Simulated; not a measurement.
The numbers below are computed, except where a source is named.
Fm81+, configuration [Ar] 3d1.

Code: a radial shooting solver on a logarithmic mesh with Libxc functionals. Model: Dirac Kohn-Sham, relativistic LDA (MacDonald-Vosko exchange, VWN5 correlation), spin-unpolarised, spherical densities, finite nucleus; open shells fill j = l - 1/2 first; Fermi nuclear charge, rms radius 5.89 fm (estimated from 0.836 A^(1/3) + 0.57 fm).

Energy parts (hartree):
total: -26427.4644
kinetic: 35771.6688
electron-nucleus: -64422.9626
Hartree: 2407.8606
exchange-correlation: -184.0312

Orbitals (lengths in bohr, moments of r in powers of bohr; <r^-3> diverges for s and p1/2; r(90%) holds 90 % of the orbital's charge):
orbital,occ.,eigenvalue (hartree),<r^-3>,r(90%),<1/r>,<r^2>
1s1/2,2,-5451.184,-,0.0226,142.5,0.0002073
2s1/2,2,-1264.246,-,0.0787,37.04,0.002966
2p1/2,2,-1235.377,-,0.0675,37.00,0.001997
2p3/2,4,-1021.438,48320,0.0821,25.23,0.003109
3s1/2,2,-493.4603,-,0.182,14.15,0.01762
3p1/2,2,-482.3404,-,0.173,14.07,0.01546
3p3/2,4,-425.1289,14360,0.196,10.84,0.02019
3d3/2,1,-410.9486,2640,0.172,10.69,0.01449
3d5/2,0,-399.1669,1935,0.178,10.10,0.01569

The highest occupied level is 3d3/2 at -11182.5 eV. The density falls to 0.001 e/bohr^3 at r = 0.43 bohr. For comparison, the ionisation energy in NIST's Atomic Spectra Database is 11280 eV (theoretical). In exact Kohn-Sham theory the highest level is minus the ionisation energy, but local and semilocal functionals leave it too shallow, through self-interaction and a potential that decays too fast; potentials with the right tail come closer. Summed over all electrons, <r^2> = 0.1842 bohr^2, which gives a Langevin (diamagnetic) susceptibility term of -0.146 x 10^-6 cm^3/mol. The electron density at the nucleus is 1.184e+07 e/bohr^3.

Beside tabulated values, note that spin-unpolarised runs miss the spin-polarisation part of the exchange energy of open shells.

Timing: the run behind this took 0.05 s on one thread (processor not recorded).
